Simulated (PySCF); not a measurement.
At⁺: excitation energy

At⁺ [Xe] 4f14 5d10 6s2 6p4 (3P) → At⁺ [Xe] 4f14 5d10 6s2 6p3 7s1 (5S), as a difference of total energies. All numbers are calculated (PySCF 2.14, a scalar-relativistic core potential, in aug-cc-pVTZ-PP with ECP60MDF (6s5p4d2f, 55 functions)). Correlated levels: valence: 5s2 5p6 5d10 frozen. The calculations carry no spin-orbit coupling.

```csv
method,excitation energy (eV)
UHF,7.952
MP2 (valence),8.191
SCS-MP2 (valence),8.400
CCSD (valence),8.299
CCSD(T) (valence),8.296
```

Question: How much does correlation contribute at CCSD(T) (valence)?

Answer: 8.296 − (7.952) = 0.344 eV, measured against UHF.

Spin-orbit coupling is strong in these open shells (close to jj coupling). The scalar numbers leave it out and a first-order estimate fails, so it can dominate the gap to the real levels.

The promoted electron is Rydberg-like, and one or two diffuse shells describe it only roughly, which tends to raise the upper state.
